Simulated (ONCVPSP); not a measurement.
## Before and after: ONCV potential for Lr

```json
{
 "Element": "Lr",
 "Generator": "ONCVPSP 4.0.1",
 "Type": "optimised norm-conserving Vanderbilt (ONCV)",
 "Functional": "PBE",
 "Relativity": "scalar-relativistic",
 "Frozen core": "[Xe] 4f14 5d10",
 "Valence charge": "25",
 "Reference configuration": "5f14 6s2 6p6 7s1 7p2",
 "Partial waves": "6s+7s: rc 2.00 bohr, ncon 4, nbas 8, qcut 6.1 1/bohr, 2 projectors; 6p+7p: rc 2.90 bohr, ncon 3, nbas 7, qcut 5.7 1/bohr, 2 projectors; d scattering state at 0.05 Ha: rc 3.05 bohr, ncon 5, nbas 8, qcut 2.9 1/bohr, 1 projector; 5f: rc 1.30 bohr, ncon 4, nbas 9, qcut 12.8 1/bohr, 2 projectors, debl 3.8 Ha",
 "Local potential": "polynomial inside 1.05 bohr (lpopt 5, dvloc0 1 Ha)",
 "Core correction": "none"
}
```

In the d channel the program set the typed energies aside and used -0.156 Ha.

All-electron outer shells of the reference configuration (PBE, scalar-relativistic, ld1.x):

```tsv
shell	level (eV)	outermost node (bohr)	outermost maximum (bohr)
5d	-162.48	0.36	0.64
6s	-75.59	0.62	1.07
6p	-34.20	0.72	1.32
5f	-16.20	0.35	0.76
7s	-7.61	1.39	2.76
7p	-2.57	1.83	4.12
```

Change: d: qcut 3.1.

Cutoffs: the cutoffs (Ha) at which the residual kinetic energy of the hardest occupied pseudo-wave falls to 1 and 0.1 mHa per electron; they do not see the model core or the augmentation charge, which bear on the density cutoff. Errors are all-electron minus pseudo energies relative to the spin-unpolarised reference configuration.

How do hardness, ghosts and transferability respond?

The potential gets neither clearly harder nor softer (68 Ha and 75 Ha → 68 Ha and 75 Ha); both files keep a bound ghost (p, s); of the 4 tests that both files solve, the error grows in 0 and shrinks in 1 by more than 15 % and 0.3 meV (median size 4.3 → 3.3 meV).

```tsv
quantity	base	changed
cutoff, loose	68 Ha	68 Ha
cutoff, tight	75 Ha	75 Ha
bound ghosts	s, p	s, p
GHOST(+) flags under 300 eV	d at 33.4 eV	d at 32.6 eV
error for 5f14 6s2 6p6 7s2 7p1, meV [ΔE -4.86 eV]	+3.1	+3.1
error for 5f14 6s2 6p6 7s2 7p0, meV [ΔE -1.00 eV]	+0.3	+0.3
error for 5f14 6s2 6p6 7s1 7p0, meV [ΔE 13.82 eV]	-8.9	-8.9
error for 5f14 6s2 6p6 6d1 7s1 7p1, meV [ΔE -1.18 eV]	+5.6	+3.6
s: phases at 2.03 bohr within 0.05 rad from the reference energy up to (Ha; the scan ends near 5)	to the end of the scan	to the end of the scan
p: phases at 2.95 bohr within 0.05 rad from the reference energy up to (Ha; the scan ends near 5)	3.1	3.1
d: phases at 3.09 bohr within 0.05 rad from the reference energy up to (Ha; the scan ends near 5)	0.9	0.8
f: phases at 1.32 bohr within 0.05 rad from the reference energy up to (Ha; the scan ends near 5)	to the end of the scan	to the end of the scan
```

 A true bound ghost makes a file unfit for plane-wave use even where its test errors are small: the radial tests pick states by their node count and pass the ghost by.

Time and hardware: two timed runs behind this needed 8.9 s of wall time each, on one thread (processor not recorded).
